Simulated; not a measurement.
Reactions of C2H5Cl3HfSe (`CC[Se][Hf]([Cl])([Cl])[Cl]`).

Computed with an electronic-structure code on PBE0-D4/def2-TZVP structures; ΔE is electronic, products minus reactants. CCSD(T)/CBS adds triple-zeta CCSD(T) − MP2 to the extrapolated MP2 energy (def2 sets, frozen cores). This one scheme is used for every species. Functionals use def2-TZVPP. Triplets are unrestricted, without spin–orbit coupling. Elements past krypton have def2 core potentials. For Hf, Se outer-core shells are correlated without core-valence functions, which leaves a few kJ/mol of doubt a bond. Scalar relativity is left out up to krypton. One conformer a species, not always the lowest. Close contacts that the SMILES don't draw, and that count in the energies: H···Hf 2.67 Å in `CC[Se][Hf]([Cl])([Cl])[Cl]`.

```csv
reaction,r2SCAN-D4 (kJ/mol),PBE0-D4 (kJ/mol),CCSD(T)/CBS(def2) (kJ/mol)
`CC[Se][Hf]([Cl])([Cl])[Cl]` + CH₄ → `C[Se][Hf]([Cl])([Cl])[Cl]` + `CC`,16,15,17
`CC[Se][Hf]([Cl])([Cl])[Cl]` + H₂Se → `[Cl][Hf]([Cl])([Cl])[SeH]` + `CC[SeH]`,4,4,6
`CC[Se][Hf]([Cl])([Cl])[Cl]` + H₂O → `CCO` + `[Cl][Hf]([Cl])([Cl])[SeH]`,40,42,52
`CC[Se][Hf]([Cl])([Cl])[Cl]` + `C[N](C)[Hf]([OH])([Cl])[N](C)C` → `CC[O][Hf]([Cl])([N](C)C)[N](C)C` + `[Cl][Hf]([Cl])([Cl])[SeH]`,29,30,36
`CC[Se][Hf]([Cl])([Cl])[Cl]` + `C[SiH2]F` → `[F][Hf]([Cl])([Cl])[Cl]` + `CC[Se][SiH2]C`,-7,-9,5
`CC[Se][Hf]([Cl])([Cl])[Cl]` + `CO[SiH2]C` → `C[O][Hf]([Cl])([Cl])[Cl]` + `CC[Se][SiH2]C`,-28,-31,-24
`CC[Se][Hf]([Cl])([Cl])[Cl]` + `FB[SeH]` → `[Cl][Hf]([Cl])([Cl])[SeH]` + `CC[Se]BF`,-3,-3,-1
`CC[Se][Hf]([Cl])([Cl])[Cl]` → `C[Se][Hf]([Cl])([Cl])[Cl]` + `[CH2]` (triplet),419,439,444
`CC[Se][Hf]([Cl])([Cl])[Cl]` + `CB(O)O` → `CC[Se]B(O)O` + `[CH3][Hf]([Cl])([Cl])[Cl]`,75,76,78
`CC[Se][Hf]([Cl])([Cl])[Cl]` + `O[SiH3]` → `[SiH3][O][Hf]([Cl])([Cl])[Cl]` + `CC[SeH]`,-65,-60,-62
```

Largest T1 diagnostic: 0.014, for `[F][Hf]([Cl])([Cl])[Cl]`.

Wall-clock times of runs on species here (3 to 28 atoms): PBE0-D4/def2-TZVPP single point (24 runs), 0.2 to 67 s each on 2 to 11 threads, plus one NVIDIA H100 GPU for 6 of the runs; PBE0-D4/def2-TZVP vibrational analysis (17 runs), 0.8 s to 3.7 min each on 2 to 4 threads, plus one NVIDIA H100 GPU for 2 of the runs. They ran on various AMD EPYC, Arm Neoverse and Intel Xeon processors (where recorded). Some hosts and some GPUs were shared, so the times are rough. The program was a development build.
